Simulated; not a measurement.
Gas-phase electronic energies from the program, PBE0-D4/def2-TZVP geometries. CBS: MP2 limit from def2 TZ/QZ plus the TZ coupled-cluster correction, frozen cores. This one scheme is used for every species, atoms too. For atomizations the MP2-based limit and the directly extrapolated one differ by several kJ/mol either way, and by 10 to 25 for some Ge, Se and Sn compounds, so smaller differences from it don't rank the levels. Functionals use def2-TZVPP. B3LYP here is the variant with VWN-RPA as its local correlation; programs differ in this. No spin–orbit coupling; open shells (•) take unrestricted orbitals. Spin–orbit coupling would lower the free atoms: a little for C, F, Si. Each species was taken in one conformer, which may not be the lowest. Close contacts that the SMILES don't draw, and that count in the energies: H···Si 1.63 Å in `F[SiH2]C1[SiH2][SiH2]1`.

Reaction (atomization): `F[SiH2]C1[SiH2][SiH2]1` → C• + F• + 7 H• + 3 Si•

CCSD(T)/CBS gives +3985.7 kJ/mol.

(1) Another level gave +3960.1 kJ/mol. Which?
A. B3LYP-D4/def2-TZVPP
B. BHLYP/def2-TZVPP
C. CAM-B3LYP-D4/def2-TZVPP
D. PBE-D4/def2-TZVPP

(2) What do rigid-rotor, harmonic-oscillator terms from PBE0-D4/def2-TZVP frequencies (298.15 K, 1 bar) make of the CCSD(T)/CBS value? (Estimate.)

Largest T1 diagnostic among the species: 0.014.

## Answers

(1) A. B3LYP-D4 3960.1, CAM-B3LYP-D4 3975.9, PBE-D4 3980.3, BHLYP 3847.8 kJ/mol.

(2) The calculation gave: ΔZPE = -184.5 kJ/mol, ΔH = +3852.4 kJ/mol, ΔS = 1261 J/(mol·K), ΔG = +3476.5 kJ/mol. Open shells count their whole term as degenerate.

Leaving LDA and LC-ωPBE aside and taking each functional with its dispersion term where it has one, the values, not all of them listed here, spread over 114.0 kJ/mol, from BHLYP-D4 to B97M-V. LDA lies +515.6 kJ/mol from PBE without D4, its usual overbinding. At CCSD(T), def2-SVP lies −292.6 kJ/mol from the extrapolated value and def2-TZVPP −109.0 kJ/mol: correlation converges slowly with the basis, and small sets miss more of it in the bonded molecule than in its fragments. The D4 term adds +54.4 kJ/mol with B3LYP and +28.4 kJ/mol with PBE0; it sums over pairs of atoms, weighted by their polarisabilities, and B3LYP, whose exchange is more repulsive, gets the larger term.

Wall-clock times of runs on species here (12 atoms): PBE-D4/def2-TZVPP single point, 2.8 s; PBE0-D4/def2-TZVPP single point, 3.7 s; CAM-B3LYP-D4/def2-TZVPP single point, 4.3 s; B3LYP-D4/def2-TZVPP single point, 5.5 s; PBE0-D4/def2-TZVP relaxation, 33 s; PBE0-D4/def2-TZVP vibrational analysis, 2.8 min. They ran on 4 threads of AMD EPYC 7B13. The hosts were shared, and the program was a development build.
